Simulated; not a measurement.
Th+, configuration [Rn] 5f0.5 6d1 7s1.5 (fractional occupations, a model configuration). All-electron calculation, scalar-relativistic Kohn-Sham, r2SCAN, spin-unpolarised, spherical densities, finite nucleus; meta-GGA in the generalised Kohn-Sham scheme; Fermi nuclear charge, rms radius 5.7848 fm. Program: a radial shooting solver on a logarithmic mesh with Libxc functionals.

Radial electron density D(r) = 4 pi r^2 rho(r):

```
   r/bohr * D(r) (the largest magnitude, 174, reaches the edge; | marks zero)
 0.001236 |       *
 0.001701 |           *
 0.002324 |                *
 0.003201 |                       *
 0.004408 |                              *
 0.006022 |                                    *
 0.008294 |                                        *
  0.01133 |                                       *
   0.0156 |                                   *
  0.02149 |                                    *
  0.02936 |                                             *
  0.04043 |                                                      *
  0.05523 |                                                  *
  0.07606 |                                           *
   0.1047 |                                                  *
   0.1431 |                                                *
   0.1971 |                                *
   0.2714 |                                   *
   0.3707 |                               *
   0.5105 |              *
   0.6975 |          *
   0.9605 |      *
    1.323 |   *
    1.807 | *
    2.489 |*
    3.427 *
    4.682 *
    6.448 *
    8.809 *
```

D(r) has 4 maxima, at r = 0.00898, 0.0438, 0.122, 0.304 bohr, and minima at 0.0179, 0.0773, 0.215 bohr, inside which lie 1.85, 10.88, 29.99 electrons.

The calculation behind this took 0.21 s (wall time) on one thread (processor not recorded).
